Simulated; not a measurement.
Reactions of `N#C[SiH2]N[SiH3]`.

Computed with an electronic-structure code on PBE0-D4/def2-TZVP structures; ΔE is electronic, products minus reactants. CBS: MP2 limit from def2 TZ/QZ plus the TZ coupled-cluster correction, frozen cores. This one scheme is used for every species. DFT in def2-TZVPP. For Se outer-core shells are correlated without core-valence functions, which leaves a few kJ/mol of doubt a bond. Scalar relativity is left out up to krypton. Each species was taken in one conformer, which may not be the lowest.

| reaction | CCSD(T)/CBS(def2) (kcal/mol) |
| --- | --- |
| `N#C[SiH2]N[SiH3]` + H₂O → `N#CO` + `[SiH3]N[SiH3]` | ? |
| `N#C[SiH2]N[SiH3]` + `O=CO` → `N#COC=O` + `[SiH3]N[SiH3]` | 42.4 |
| `N#C[SiH2]N[SiH3]` + `C#N` → `N#C[SiH2]C#N` + `N[SiH3]` | 10.1 |
| `N#C[SiH2]N[SiH3]` + H₂Se → `[SiH3]N[SiH2][SeH]` + `C#N` | -5.9 |
| `N#C[SiH2]N[SiH3]` + `O[SiH]([SiH3])P` → `N#C[SiH2]P` + `O[SiH]([SiH3])N[SiH3]` | -1.1 |

**Question.** Fill in the missing values. (An estimate is asked.)

**Answer.** The calculation gave: `N#C[SiH2]N[SiH3]` + H₂O → `N#CO` + `[SiH3]N[SiH3]`: +34.8 kcal/mol.

Largest T1 diagnostic: 0.017, for `N#COC=O`.

Wall-clock times of runs on species here: PBE0-D4/def2-TZVP vibrational analysis (11 runs), 0.8 s to 2.8 min each. They ran on 2 to 4 threads of various AMD EPYC and Arm Neoverse processors (where recorded). Some shared hosts; development build.
